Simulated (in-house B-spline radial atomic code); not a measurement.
Ionisation energies with and without relativity, with size and susceptibility from the Dirac run. Dirac energy differences include first-order Breit, QED and recoil terms. NIST's values go from ground level to ground level; the uncertainty of those that are theory runs from under 0.1 % in few-electron ions to several per cent in heavy many-electron ones. Computed with an all-electron radial atomic-structure program (B-spline basis): non-relativistic Hartree-Fock and Dirac-Hartree-Fock, averages of the configuration (point nuclei without relativity, finite nuclei with it).

For ions that NIST doesn't list, the configuration is carried over from the isoelectronic series.

Some pairs differ by more than the removed electron.

```
ion      configuration  configuration after  ionisation non-relativistic (eV)  ionisation Dirac Breit and QED (eV)  tabulated value (eV)  radius at density 0.001 (bohr)  diamagnetic susceptibility (10⁻⁶ cm³/mol)
Am+       [Rn] 5f7 7s1             [Rn] 5f7                             9.299                               10.800                  11.7                           4.586                                    -58.606
Cm+       [Rn] 5f7 7s2             [Rn] 5f8                                 -                               10.530                  12.4                           4.918                                     -63.96
Bk+       [Rn] 5f9 7s1             [Rn] 5f9                             9.459                               11.091                  11.9                           4.514                                      -56.6
Cf+      [Rn] 5f10 7s1            [Rn] 5f10                             9.535                               11.237                    12                           4.481                                     -55.64
Es+      [Rn] 5f11 7s1            [Rn] 5f11                             9.609                               11.383                  12.2                            4.45                                    -54.707
Fm+      [Rn] 5f12 7s1            [Rn] 5f12                             9.681                               11.531                  12.4                            4.42                                    -53.799
Md+      [Rn] 5f13 7s1            [Rn] 5f13                             9.751                               11.679                  12.4                            4.39                                    -52.916
No+      [Rn] 5f14 7s1            [Rn] 5f14                             9.819                               11.830                 12.93                           4.362                                    -52.055
Lr+      [Rn] 5f14 7s2        [Rn] 5f14 7s1                            10.963                               13.086                 14.54                           4.672                                    -56.736
Rf+  [Rn] 5f14 6d1 7s2        [Rn] 5f14 7s2                            16.216                               12.842                 14.35                           4.643                                    -57.615
Db+  [Rn] 5f14 6d2 7s2    [Rn] 5f14 6d2 7s1                            11.854                               14.964                    14                           4.579                                    -57.892
Sg+  [Rn] 5f14 6d3 7s2    [Rn] 5f14 6d3 7s1                            12.238                               15.838                  17.1                           4.503                                    -57.842
Bh+  [Rn] 5f14 6d4 7s2    [Rn] 5f14 6d4 7s1                            12.592                               16.694                  17.5                           4.424                                    -57.591
Hs+  [Rn] 5f14 6d5 7s2    [Rn] 5f14 6d5 7s1                            12.922                               17.543                  18.2                           4.344                                    -57.212
Mt+  [Rn] 5f14 6d6 7s2    [Rn] 5f14 6d5 7s2                                 -                               19.054                     -                           4.265                                    -56.748
Ds+  [Rn] 5f14 6d7 7s2    [Rn] 5f14 6d6 7s2                            25.008                               20.286                     -                           4.189                                    -56.226
```

Cost: 62 timed runs behind this needed 0.11 to 3.6 s of wall time each (median 1.8 s), on one thread (processor not recorded).
